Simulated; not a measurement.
**Which isomer of GaH5OSi gives these data?**

These gas-phase data were calculated for one isomer of GaH5OSi at PBE0-D4/def2-SVP (harmonic, unscaled wavenumbers; equilibrium rotational constants with average atomic masses):

* rotational constants: 13.28, 2.812, 2.385 GHz
* all wavenumbers above 1500 cm⁻¹: 3911, 2239, 2218, 2211, 1949

Candidates:

(1) `O[SiH2][GaH2]`, a singlet
(2) `[OH][GaH][SiH3]`, a singlet
(3) `[SiH3][O][GaH2]`, a singlet

Question: Assign the data to one candidate and say why.

Answer: Candidate (2). The band at 3911 cm⁻¹ lies where the O–H stretch is expected; (3) has no mode between 3300 and 4000 cm⁻¹. 3 modes lie between 2000 and 2380 cm⁻¹, one for each Si–H bond, while (1) has 2.

The same quantities for all candidates:

|  | rotational constants (GHz) | wavenumbers above 1500 cm⁻¹ | E above the lowest, PBE0-D4/def2-SVP (kcal/mol) |
| --- | --- | --- | --- |
| (1) | 16, 2.254, 2.022 | 3918, 2168, 2164, 1965, 1948 | 18.0 |
| (2) | 13.28, 2.812, 2.385 | 3911, 2239, 2218, 2211, 1949 | 14.3 |
| (3) | 36.63, 2.011, 1.95 | 2230, 2227, 2201, 2029, 2003 | 0.0 |

Harmonic stretches to hydrogen usually lie a few per cent above observed fundamentals. Each candidate is one conformer. Programs: an electronic-structure code.

Time and hardware: 6 timed runs behind this (inputs of 8 atoms) took 8.7 to 25 s of wall time each (median 23 s), on 2 threads of AMD EPYC 9B45 (Zen 5). Launch command: `dft run input.yaml --threads 2 --pin off --max-ram 5220MiB --events-out events.jsonl --progress --plain --runs-dir runs`. The hosts were shared with other jobs. The program was a development build.
